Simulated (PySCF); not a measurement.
Effect of structural changes

Theory: PySCF, TDDFT CAM-B3LYP/aug-cc-pVDZ circular dichroism and optical rotation, one conformer, gas phase. Geometry: GFN2-xTB.

Each molecule in one low-energy conformer. The parent is Cl/C=C1/C[C@@H](Cl)[Si@H]1Cl.

Problem. How does the specific rotation at 589.3 nm (origin-invariant length gauge) change along this series?
- Cl/C=C1/C[C@@H](Cl)[Si@H]1Cl (base)
- Cl/C=C1/C[C@@H](Cl)[Si@@H]1Cl (diastereomer)

Solution. 
| molecule | [α]589 (deg dm⁻¹ (g/mL)⁻¹) | S1 (eV) | R(S1), velocity form (10⁻⁴⁰ esu² cm²) |
| --- | --- | --- | --- |
| Cl/C=C1/C[C@@H](Cl)[Si@H]1Cl | -205.8 | 5.59 | +23.6 |
| Cl/C=C1/C[C@@H](Cl)[Si@@H]1Cl | +152.9 | 5.54 | +65.4 |

The specific rotation at 589.3 nm (origin-invariant length gauge) is lowest for Cl/C=C1/C[C@@H](Cl)[Si@H]1Cl and highest for Cl/C=C1/C[C@@H](Cl)[Si@@H]1Cl.

Run times: of two timed runs behind this (inputs of 13 atoms), the shorter needed 3.6 min of wall time and the longer 3.9 min, on one thread of Arm Neoverse V1. The hosts were shared with other jobs.
